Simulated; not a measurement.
Values are calculated unless marked as measured or tabulated.
Fe I, 26 electrons, occupied as [Ne] 3s2 3p5 3d7 4s2 (not the ground configuration). Code: a radial shooting solver on a logarithmic mesh with Libxc functionals. Model: scalar-relativistic Kohn-Sham, BLYP, spin-polarised, spherical densities, finite nucleus; open shells are filled with parallel spins first; Fermi nuclear charge, rms radius 3.7377 fm.

Normalised radial functions P(r) = r R(r), r in bohr:

```
   r/bohr * 3p down, o 4p up (the largest magnitude, 1.1, reaches the edge; | marks zero, & curves that meet)
 0.003426                             &
 0.005277                             &
 0.008128                             &
  0.01252                             o*
  0.01929                             o*
  0.02971                             |o *
  0.04576                             |o    *
  0.07048                             | o       *
   0.1086                             | o           *
   0.1672                             | o           *
   0.2555                             |o    *
   0.3936                 *         o |
   0.6063  *                      o   |
   0.9339    *                      o |
    1.439                 *           |   o
    2.216                          *  |         o
    3.413                             *           o
    5.257                             *        o
    8.098                             *    o
    12.47                             *o
```

3p down: eigenvalue -58.100 eV, 1 radial node at r = 0.297 bohr, <r> = 0.861 bohr, 90 % of the charge inside 1.33 bohr. 4p up (empty): eigenvalue -1.352 eV, 2 radial nodes at r = 0.290, 1.09 bohr, <r> = 4.43 bohr, 90 % of the charge inside 7.15 bohr.

Cost: the run behind this took 0.31 s on one thread (processor not recorded).
